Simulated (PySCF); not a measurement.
All values below come from PBE-D3(BJ)/def2-TZVP // PBE0-D4/def2-SVP run with PySCF. Gas-phase values, no solvent. One relaxed conformer stands for a flexible species; it need not be the lowest. Excitations are Tamm–Dancoff values on a coarser integration grid. The basis has no diffuse functions, so Rydberg states are missing or too high.

Reference species (SMILES): `COC(OC)(OC)OC` (neutral, multiplicity 1).

The HOMO–LUMO gap comes out as 6.95 eV and the HOMO is -6.32 eV. The T1 excitation (TDA) is 6.90 eV.

Changed species: `COC([SiH3])([SiH3])OC` (C–O–C–Si torsion -170°, Si–C–O–C torsion -51°) (2 of 4 OCH3 replaced by SiH3; the reference has 0 of 4 OCH3 replaced by SiH3).

Task: Give the shifts of the HOMO–LUMO gap, HOMO and T1 excitation (TDA).

Result: the HOMO–LUMO gap falls by 1.42 eV, to 5.53 eV; the HOMO goes up by 0.32 eV, to -6.00 eV; the T1 excitation (TDA) drops by 1.57 eV, to 5.33 eV.
